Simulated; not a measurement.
## CH3ClOZn: where a starting geometry ends

The starting geometry of this gas-phase triplet was optimised with GFN2-xTB.

```yaml
atoms:
  - { symbol: C, position_ang: [0.0896, -2.0431, 0.0344] }
  - { symbol: Cl, position_ang: [-1.0450, -2.4936, -1.1380] }
  - { symbol: O, position_ang: [0.3549, -0.9275, 0.3437] }
  - { symbol: Zn, position_ang: [0.0658, 1.1507, 0.0981] }
  - { symbol: H, position_ang: [-0.9967, 1.0199, -0.9895] }
  - { symbol: H, position_ang: [-0.0483, 1.6255, 1.6233] }
  - { symbol: H, position_ang: [1.5797, 1.6680, 0.0281] }
```

Problem. Predict what becomes of its bonds when it is optimised with PBE0-D4/def2-SVP.

Solution. It loosens into CClO + H3Zn, which stay close as a complex. Contacts that open: O3–Zn4 (2.11 → 2.45 Å).

The energy falls by 0.46 eV over 10 steps:

```json
{"step": "1", "E − E(last) (eV)": "0.463"}
{"step": "2", "E − E(last) (eV)": "0.161"}
{"step": "3", "E − E(last) (eV)": "0.026"}
{"step": "4", "E − E(last) (eV)": "0.007"}
{"step": "5", "E − E(last) (eV)": "0.001"}
{"step": "6", "E − E(last) (eV)": "0.000"}
{"step": "7", "E − E(last) (eV)": "0.000"}
{"step": "8", "E − E(last) (eV)": "0.000"}
{"step": "9", "E − E(last) (eV)": "0.000"}
{"step": "10", "E − E(last) (eV)": "0.000"}
```

Final geometry (Å):

```
atom    x (Å)    y (Å)    z (Å)
   C   0.0778  -2.1266   0.0236
  Cl  -1.1048  -2.4652  -1.1997
   O   0.4565  -1.1015   0.4395
  Zn  -0.0591   1.2445  -0.0263
   H  -1.1192   0.9349  -1.1165
   H   0.2782   1.7420   1.5239
   H   1.4707   1.7719   0.3557
```

No frequencies were run, so the end isn't proven a minimum. Open shells are spin-unrestricted. The triplet needn't be the ground state. Run with an electronic-structure code, 48 s on 2 threads of Arm Neoverse V1, on a shared host.
